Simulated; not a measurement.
Results of a calculation; reference values are marked as such.
All-electron atom: Hs2+ in [Rn] 5f14 6d5 7s1 (the NIST ground configuration). Level of theory: Dirac Kohn-Sham, PBE, spin-unpolarised, spherical densities, point nucleus; open shells are shared between the two j in proportion to 2j + 1 (a radial shooting solver on a logarithmic mesh with Libxc functionals).

X-ray form factor f0, the Fourier transform of the density (f0(0) = 106):

| sin(theta)/lambda (1/angstrom) | f0 (electrons) |
|---|---|
| 0.05 | 104.886 |
| 0.1 | 101.831 |
| 0.15 | 97.503 |
| 0.2 | 92.598 |
| 0.25 | 87.598 |
| 0.3 | 82.760 |
| 0.4 | 73.924 |
| 0.5 | 66.320 |
| 0.6 | 59.887 |
| 0.8 | 49.935 |
| 1 | 42.800 |
| 1.25 | 36.315 |
| 1.5 | 31.318 |
| 2 | 23.485 |

Cost: the calculation behind this took 0.24 s of wall time on one thread of Arm Neoverse V1. The host was shared with other jobs, which can slow a run.
